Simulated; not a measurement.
`CB(Cl)CBr` + HCl → `CB(Cl)Cl` + `CBr` at 500 K and 1 bar (ligand exchange at a B–C bond).

Isolated molecules relaxed with PBE0-D4/def2-TZVP; ΔE leaves out vibrations. CCSD(T)/CBS adds triple-zeta CCSD(T) − MP2 to the extrapolated MP2 energy (def2 sets, frozen cores). This one scheme is used for every species. For Br outer-core shells are correlated without core-valence functions, which leaves a few kJ/mol of doubt a bond. Scalar relativity is left out up to krypton. Each species was taken in one conformer, which may not be the lowest.

```tsv
species	CCSD(T)/CBS energy (Eh)	H − E (kJ/mol)	S (J/(mol·K))
`CB(Cl)CBr`	-3137.06715	228.5	421.5
HCl	-460.38127	32.5	201.9
`CB(Cl)Cl`	-984.30310	146.9	364.5
`CBr`	-2613.17401	118.3	270.7
```

H − E and S are ideal-gas, rigid-rotor, harmonic terms from PBE0-D4/def2-TZVP, for one conformer and one mirror image of each species. 1 Eh = 2625.50 kJ/mol, R = 8.31446 J/(mol·K).

Task: By hand: ΔE, ΔH, ΔS and ΔG.

Result: ΔE = (-984.30310) + (-2613.17401) − (-3137.06715) − (-460.38127) = -0.02869 Eh = -75.3 kJ/mol. Δ(H − E) = 146.9 + 118.3 − 228.5 − 32.5 = 4.2, so ΔH = -71.1 kJ/mol. ΔS = 364.5 + 270.7 − 421.5 − 201.9 = 11.8 J/(mol·K). ΔG = -71.1 − 500 × (11.8)/1000 = -77.0 kJ/mol.

Task: By hand: the equilibrium constant, and the temperature at which ΔG would vanish if ΔH and ΔS stayed fixed.

Result: log₁₀ K = −ΔG/(RT ln 10) = 8.0. ΔH and −TΔS have one sign here, so there is no such temperature.

The number of gas molecules stays the same, so ΔS is small and ΔH decides. A doubt of 5 kJ/mol in ΔE shifts log₁₀ K by 0.5 here. Other conformers and mirror images would add mixing entropy, several J/(mol·K) or more a flexible species. Modes under 60 cm⁻¹, often nearly free rotors, make the harmonic entropy too high. These are equilibria of isolated gas molecules and say nothing of rates. Largest T1 diagnostic: 0.011 (customary marks: 0.02 for closed shells, 0.045 for open ones).

ΔS is within the doubt of such terms, so its sign, and with it that verdict, could turn.

Wall times of runs on species here (2 to 10 atoms): PBE0-D4/def2-TZVP relaxation (4 runs), 0.65 to 60 s each; PBE0-D4/def2-TZVP vibrational analysis (4 runs), 1.5 s to 3.4 min each. They ran on 2 to 4 threads of Arm Neoverse V1 (where recorded). Some hosts were shared, so the times are rough. The program was a development build.
